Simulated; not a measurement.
Reactions of CH8OSi3, SMILES `O=C[SiH]([SiH3])[SiH3]`.

Program: an electronic-structure code. Geometries: PBE0-D4/def2-TZVP. ΔE: electronic, gas phase. CBS: MP2 limit from def2 TZ/QZ plus the TZ coupled-cluster correction, frozen cores. DFT in def2-TZVPP. def2 core potentials past Kr. For Sn outer-core shells are correlated without core-valence functions, which leaves a few kJ/mol of doubt a bond. Each species was taken in one conformer, which may not be the lowest.

```csv
reaction,B2PLYP (kJ/mol)
`O=C[SiH]([SiH3])[SiH3]` + `O[CH2][SnH3]` → `O[CH]([SiH3])[SnH3]` + `O=C[SiH2][SiH3]`,19
`O=C[SiH]([SiH3])[SiH3]` + `C=C(C)[SiH2]F` → `C=C(C)[SiH2][SiH3]` + `O=C[SiH](F)[SiH3]`,21
`O=C[SiH]([SiH3])[SiH3]` + `[SiH3]N[SiH2]Cl` → `[SiH3][SiH2]N[SiH2]Cl` + `O=C[SiH2][SiH3]`,15
`O=C[SiH]([SiH3])[SiH3]` + `CC(N)O` → `CC(O)NC=O` + trisilane,-66
`O=C[SiH]([SiH3])[SiH3]` + `C[NH][AlH][F]` → `C[N]([SiH3])[AlH][F]` + `O=C[SiH2][SiH3]`,-39
`O=C[SiH]([SiH3])[SiH3]` + `OC[SiH2]O` → `O=CO[SiH2]CO` + trisilane,-54
`O=C[SiH]([SiH3])[SiH3]` + `C=C=C(N)F` → `C=C=C(F)N[SiH3]` + `O=C[SiH2][SiH3]`,-41
`O=C[SiH]([SiH3])[SiH3]` + `C=C(N)S` → `C=C(N)S[SiH3]` + `O=C[SiH2][SiH3]`,-50
```

Give the CCSD(T)/CBS values in the same order. (Best estimate.)

Computed: 17, 22, 14, -57, -38, -48, -39, -50 kJ/mol.

Largest T1 diagnostic: 0.016, for `O=C[SiH]([SiH3])[SiH3]`.

Wall times of runs on species here (9 to 15 atoms): PBE0-D4/def2-TZVPP single point (20 runs), 1.4 to 8 s each; PBE0-D4/def2-TZVP vibrational analysis (12 runs), 52 s to 6.3 min each. They ran on 2 to 4 threads of various AMD EPYC, Arm Neoverse and Intel Xeon processors (where recorded). Some hosts were shared, so the times are rough. The program was a development build.
